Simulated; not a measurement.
Excited configurations of neutral plutonium: one electron is placed in a higher orbital outside [Rn] 5f6 7s1. The ground configuration is [Rn] 5f6 7s2. Method: scalar-relativistic Kohn-Sham, r2SCAN, spin-polarised, spherical densities, finite nucleus; open shells are filled with parallel spins first (spin-orbit coupling, left out, can overturn this in heavy ions); meta-GGA in the generalised Kohn-Sham scheme; Fermi nuclear charge, rms radius 5.8948 fm; computed with a radial shooting solver on a logarithmic mesh with Libxc functionals. Excitation = E - E(ground); binding = E(ion) - E, where the ion is the core of charge +1; n* = 1/sqrt(2 binding) in atomic units, and the quantum defect is n - n*.

outer orbital  excitation (eV)  binding (eV)     n*  quantum defect  <r> (bohr)
6d                       1.307         4.125  1.816           4.184       3.666
7p                       1.847         3.585  1.948           5.052       5.670
7f                       4.825         0.607  4.733           2.267       29.82

The Delta-SCF ionisation energy is 5.432 eV (NIST Atomic Spectra Database: 6.026 eV, measured). Self-interaction in the functional shifts the binding energies and quantum defects, so they are the method's values and not measured ones. Open shells are spherical and high-spin; term and fine-structure splittings are not resolved. Spin-orbit splitting is averaged out at the scalar-relativistic level.

Timing: 5 timed runs behind this needed 0.29 to 0.39 s of wall time each (median 0.31 s), on one thread (processor not recorded).
